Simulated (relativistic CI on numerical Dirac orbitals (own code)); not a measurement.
Slater and spin-orbit integrals, Cf⁴⁸⁺

Calculated at this level of theory: Dirac-Coulomb-Breit CI, separate exchange-only KLI orbitals for each configuration, model QED (radiative potential, 1s self-energy scaled to tabulated hydrogen-like ionisation energies), unscaled Slater integrals (own radial code, finite nucleus).

Slater integrals F^k, G^k are unscaled and averaged over j, outside the closed core [Ar] 3d10; ζ comes from projecting the Hamiltonian with its Breit term on Σ l·s of the shell.

- 4s²4p⁶4d¹⁰4f⁴: F^2(4f,4f) = 385720, F^4(4f,4f) = 253050, F^6(4f,4f) = 185600, ζ(4f) = 47814 cm⁻¹; <r>(4f) = 0.276, <r^2>(4f) = 0.08646 (bohr units).
- 4s²4p⁶4d¹⁰4f³5s: F^2(4f,4f) = 388150, F^4(4f,4f) = 254730, F^6(4f,4f) = 186870, ζ(4f) = 48514, G^3(4f,5s) = 50234 cm⁻¹; <r>(4f) = 0.2745, <r^2>(4f) = 0.08552, <r>(5s) = 0.4914, <r^2>(5s) = 0.2699 (bohr units).
- 4s²4p⁵4d¹⁰4f⁵: ζ(4p) = 2.0285e+06, F^2(4f,4f) = 385160, F^4(4f,4f) = 252660, F^6(4f,4f) = 185300, F^2(4p,4f) = 345300, G^2(4p,4f) = 271560, G^4(4p,4f) = 199730, ζ(4f) = 47382 cm⁻¹; <r>(4p) = 0.2931, <r^2>(4p) = 0.09773, <r>(4f) = 0.2763, <r^2>(4f) = 0.08669 (bohr units).

Averages of the first 10 configurations, taken without configuration mixing, which lowers the lowest level and can move excited configurations by several eV; other configurations of the list can lie among them:

| Configuration | Parity | States | Average energy above the lowest level (eV) |
| --- | --- | --- | --- |
| 4s²4p⁶4d¹⁰4f⁴ | even | 1001 | 58.3 |
| 4s²4p⁶4d¹⁰4f³5s | odd | 728 | 528.4 |
| 4s²4p⁵4d¹⁰4f⁵ | even | 12012 | 908.4 |
| 4s²4p⁶4d¹⁰4f²5s² | even | 91 | 1015.7 |
| 4s4p⁶4d¹⁰4f⁵ | odd | 4004 | 1348.9 |
| 4s²4p⁶4d¹⁰4f²5s5p | odd | 1092 | 1195.2 |
| 4s²4p⁶4d¹⁰4f³5d | odd | 3640 | 909.1 |
| 4s²4p⁶4d¹⁰4f²5p² | even | 1365 | 1383.6 |
| 4s²4p⁶4d⁹4f³5s² | odd | 3640 | 1394.1 |
| 4s²4p⁶4d¹⁰4f³6s | odd | 728 | 1276.1 |

Run time: the calculation behind this took 3.3 s on one thread (processor not recorded).
